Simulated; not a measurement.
Values are calculated unless marked as measured or tabulated.
Pb+, 81 electrons, occupied as [Hg] 6p1. Code: a radial shooting solver on a logarithmic mesh with Libxc functionals. Model: scalar-relativistic Kohn-Sham, SCAN, spin-polarised, spherical densities, finite nucleus; open shells are filled with parallel spins first (spin-orbit coupling, left out, can overturn this in heavy ions); meta-GGA in the generalised Kohn-Sham scheme; Fermi nuclear charge, rms radius 5.5012 fm.

Radial electron density D(r) = 4 pi r^2 rho(r):

| r (bohr) | D(r) (e/bohr) | spin D(r) |
|---|---|---|
| 0.00285 | 48.86 | -0.0000499 |
| 0.003317 | 57.68 | -0.0000469 |
| 0.003862 | 67.23 | -0.0000351 |
| 0.004496 | 77.22 | -0.00000842 |
| 0.005234 | 87.21 | 0.0000422 |
| 0.006142 | 97.09 | 0.000136 |
| 0.00715 | 105.1 | 0.000283 |
| 0.008324 | 111.1 | 0.000514 |
| 0.009691 | 114.3 | 0.000861 |
| 0.01128 | 114.5 | 0.00136 |
| 0.01313 | 111.9 | 0.00207 |
| 0.01541 | 107.4 | 0.00306 |
| 0.01794 | 103.2 | 0.00423 |
| 0.02089 | 101.5 | 0.00558 |
| 0.02432 | 104.7 | 0.00694 |
| 0.02831 | 113.6 | 0.00801 |
| 0.03322 | 128.2 | 0.00838 |
| 0.03867 | 143.1 | 0.00749 |
| 0.04502 | 153.6 | 0.00515 |
| 0.05241 | 155.0 | 0.00158 |
| 0.06102 | 146.4 | -0.00216 |
| 0.07104 | 132.6 | -0.00423 |
| 0.08336 | 122.3 | -0.00271 |
| 0.09705 | 123.8 | 0.00258 |
| 0.113 | 135.0 | 0.00921 |
| 0.1315 | 145.2 | 0.0126 |
| 0.1531 | 141.6 | 0.00937 |
| 0.1782 | 121.2 | 0.00196 |
| 0.2092 | 94.83 | -0.00166 |
| 0.2435 | 82.22 | 0.00490 |
| 0.2835 | 86.60 | 0.0166 |
| 0.33 | 96.36 | 0.0202 |
| 0.3842 | 95.36 | 0.00882 |
| 0.4509 | 77.76 | -0.00387 |
| 0.5249 | 54.89 | 0.00682 |
| 0.6111 | 37.68 | 0.0401 |
| 0.7114 | 29.21 | 0.0649 |
| 0.8281 | 25.75 | 0.0510 |
| 0.9641 | 22.72 | -0.00181 |
| 1.131 | 17.89 | -0.0496 |
| 1.317 | 12.76 | -0.0205 |
| 1.533 | 8.523 | 0.106 |
| 1.785 | 5.568 | 0.258 |
| 2.078 | 3.593 | 0.382 |
| 2.419 | 2.260 | 0.440 |
| 2.839 | 1.314 | 0.416 |
| 3.305 | 0.7255 | 0.329 |
| 3.848 | 0.3610 | 0.216 |
| 4.479 | 0.1562 | 0.114 |
| 5.214 | 0.05713 | 0.0476 |
| 6.07 | 0.01718 | 0.0156 |
| 7.124 | 0.003765 | 0.00360 |
| 8.293 | 0.0006673 | 0.000654 |

D(r) has 4 maxima, at r = 0.0106, 0.0496, 0.138, 0.355 bohr, and minima at 0.0206, 0.0882, 0.251 bohr, inside which lie 1.87, 10.96, 30.11 electrons.

Run time: the calculation behind this took 0.35 s of wall time on one thread (processor not recorded).
